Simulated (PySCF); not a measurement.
## Dipole response of Db⁶³⁺ (dubnium, charge +63)

[Kr] 4d6, high-spin 5D determinant. All numbers are calculated (PySCF 2.14, the spin-free X2C one-electron Hamiltonian (Gaussian nucleus), in an uncontracted even-tempered set (18 s from 10 bohr⁻², ratio 2.5; 14 p from 14 bohr⁻², ratio 2.5; 8 d from 14 bohr⁻², ratio 2.5; 4 f from 59 bohr⁻², ratio 2.7; 3 g from 89 bohr⁻², ratio 2.7)). Coupled (time-dependent) response in atomic units; α is the mean over directions.

```json
{"method": "UHF", "mean α (bohr³)": "0.005307", "α xx, yy, zz": "0.004993, 0.004993, 0.005934", "C₆ (like pair)": "0.0007127", "S(−4)": "8.378e-06"}
```

S(−4) is the Cauchy moment in α(ω) = α(0) + S(−4) ω² + …

Spin-orbit coupling is absent.

α(iu) at UHF:

| u (hartree) | α(iu) (bohr³) |
| --- | --- |
| 0 | 0.005307 |
| 3.00 | 0.005233 |
| 6.00 | 0.005027 |
| 12.0 | 0.004389 |
| 18.0 | 0.003704 |
| 24.0 | 0.003120 |
| 30.0 | 0.002660 |
| 45.0 | 0.001904 |
| 60.0 | 0.001469 |
| 90.0 | 0.0009980 |
| 150 | 0.0005914 |

A single London oscillator, α(iu) = α/(1 + u²/ω²), gives C₆ = (3/4) ω α². Matching the computed C₆ needs ω = 4 × 0.0007127 / (3 × 0.005307²) = 33.7 hartree.

For an ion, C₆ is the dispersion term alone; charge-induced terms of lower order in 1/R come first.

The components differ because the open shell of this determinant is not spherical; for a pure term their mean is the scalar polarisability.

Spin-orbit coupling is strong in this species (close to jj coupling), so the high-spin LS determinant is a model state, not a physical level.
